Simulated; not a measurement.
input.yaml

```yaml
crystal:
  periodic: [false, false, false]
  atoms:
    - { symbol: B, position_ang: [-0.094221, 0.405093, -0.349566] }
    - { symbol: Cl, position_ang: [0.110636, 0.082334, 2.69078] }
    - { symbol: F, position_ang: [0.956918, -0.356549, -0.691753] }
    - { symbol: O, position_ang: [-1.365523, -0.018106, -0.518331] }
    - { symbol: H, position_ang: [-1.425591, -0.941033, -0.833826] }
    - { symbol: H, position_ang: [0.090264, 1.528727, 0.035952] }
    - { symbol: H, position_ang: [0.045017, 1.123033, 1.851543] }
basis:
  gaussian: { orbitals: def2-SVP }
hamiltonian:
  xc: pbe
  dispersion: d4
relax:
  f_tol: 0.03
  max_steps: 50
```

Command:

```bash
$ dft run input.yaml --threads 1 --pin off --max-ram 2048MiB --backend cpu --events-out ev --progress --plain --runs-dir out
```

Hardware: 1 thread of Intel(R) Xeon(R) 6975P-C (Granite Rapids), with other jobs on the host.

**Question.** Roughly how long does this run take, and how much memory?

**Answer.** 49 s, with a peak of 0.16 GiB, for 50 ionic steps.
